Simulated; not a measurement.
Question: These are the eigenvalues of the occupied orbitals of an atom or ion with whole-number occupations (hartree). Calculated with a radial shooting solver on a logarithmic mesh with Libxc functionals: scalar-relativistic Kohn-Sham, LDA (Slater exchange, Perdew-Wang correlation), spin-polarised, spherical densities, point nucleus.

1s up: -4614.782
1s down: -4614.782
2s up: -873.7341
2s down: -873.7325
2p up: -716.9574
2p down: -716.9559
3s up: -222.9939
3s down: -222.9681
3p up: -179.8537
3p down: -179.8270
3d up: -144.4142
3d down: -144.3925
4s up: -57.97831
4s down: -57.95890
4p up: -43.91453
4p down: -43.89654
4d up: -30.46058
4d down: -30.44084
4f up: -16.42450
4f down: -16.39698
5s up: -13.23139
5s down: -13.14491
5p up: -8.81053
5p down: -8.70124
5d up: -4.35475
5d down: -4.22448
6s up: -2.15409
6s down: -2.02455
6p up: -1.11437
6p down: -1.01303
5f up: -0.37262
7s up: -0.35765

Which element is it, and in what charge state? The configuration may be excited. Open shells, if any, are filled with parallel spins first.

Answer: Z = 95, americium, charge +1: Am+ in [Rn] 5f7 7s1. The list shows which subshells hold electrons but not how many an open one holds; the 1s level, -4614.8 hartree, gives Z - s = 96.1 by -(Z - s)^2/2, which with screening and relativity narrows Z to a few neighbours, and the depths of the outer levels then fix element, charge and occupations together.

Cost: the run behind this took 0.41 s (wall time) on one thread (processor not recorded).
